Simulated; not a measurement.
**Interaction energy ladder**

The pair of C4H4O (SMILES c1ccoc1, atoms 1–9) and C2H6Zn (SMILES C[Zn]C, atoms 10–18), both closed shells, in one local arrangement (a lower one may exist), relaxed at PBE0-D4/def2-TZVP:

```xyz
18
angstrom
C -0.4902 -0.3899 -1.6299
C -0.4102 1.0146 -1.3782
C 0.9042 1.3315 -1.4557
O 1.6393 0.2364 -1.7390
C 0.7827 -0.8026 -1.8381
H -1.3774 -1.0015 -1.6547
H -1.2238 1.6920 -1.1748
H 1.4510 2.2518 -1.3368
H 1.2225 -1.7598 -2.0629
C 1.6521 -0.0810 1.7380
Zn -0.2665 -0.2671 1.4609
C -2.2049 -0.4901 1.4251
H 2.0040 -0.7693 2.5115
H 1.8998 0.9335 2.0632
H 2.2147 -0.2849 0.8245
H -2.6259 -0.5192 2.4337
H -2.6899 0.3292 0.8870
H -2.4814 -1.4235 0.9260
```

Basis: def2-TZVPPD, with def2-QZVPPD for the basis limit; cores frozen in the correlated methods. The 3s and 3p shells of Cu and Zn are frozen; filled d shells are correlated. B3LYP uses VWN-RPA correlation. Extrapolation: Hartree–Fock as exp(−7.88 √X), correlation as X^−2.97. Interaction energies count from these two fragments, frozen as in the pair, with the counterpoise correction; negative means bound.

(1) What is the interaction energy by CCSD(T) at an estimated basis limit (MP2 extrapolated from triple and quadruple zeta, plus CCSD(T) − MP2 in triple zeta)? (Judge from chemistry; the value comes from the calculation.)

(2) Which atoms make the shortest contact between the fragments?

No T1 diagnostic of these runs exceeds 0.014. The restricted Hartree–Fock reference is unstable towards an unrestricted one at one or more of these structures.

## Answers

(1) By the calculation: -21.6 kJ/mol. Hartree–Fock alone gives 4.2 kJ/mol at the basis limit, so without correlation the pair would not bind at this distance. It counts from the two fragments frozen as in the pair.

The same quantity by other methods in triple zeta, and each one's difference from that estimate:
| method | E_int (kJ/mol) | difference |
| --- | --- | --- |
| PBE-D4 | -20.2 | 1.4 |
| revPBE-D4 | -22.2 | -0.6 |
| BLYP-D4 | -20.0 | 1.6 |
| r2SCAN-D4 | -23.2 | -1.6 |
| B97M-V | -20.4 | 1.3 |
| PBE0-D4 | -21.2 | 0.5 |
| B3LYP-D4 | -20.9 | 0.8 |
| HSE06-D4 | -20.5 | 1.1 |
| wB97X-V | -20.4 | 1.2 |
| wB97M-V | -22.0 | -0.4 |
| B2PLYP | -7.1 | 14.6 |
| HF | 4.3 | 26.0 |
| MP2 | -21.2 | 0.4 |
| CCSD | -14.5 | 7.1 |
| CCSD(T) | -18.5 | 3.1 |
Differences are method less estimate.

(2) O4 and H15, 2.68 Å apart.

Energy to bend the free fragments (PBE0-D4 minima) into their shapes in the pair, CCSD(T)/def2-TZVPPD: C4H4O 0.0 kJ/mol; C2H6Zn 1.3 kJ/mol. This must be added to the interaction energy to get the binding energy from relaxed fragments.

Basis-set superposition shift (counterpoise-corrected less uncorrected): CCSD(T) 7.9; MP2 7.7; HF 1.2; PBE0-D4 1.5; wB97M-V 1.5 kJ/mol.

For scale, one of the runs: CCSD(T)/def2-TZVPPD, 499 basis functions (an equivalent command: `dft run in.yaml --threads 4 --backend cuda`). The run took 44 s on 4 CPU threads and a share of one NVIDIA H100 (shared host), with 3 GiB of host memory at its peak.
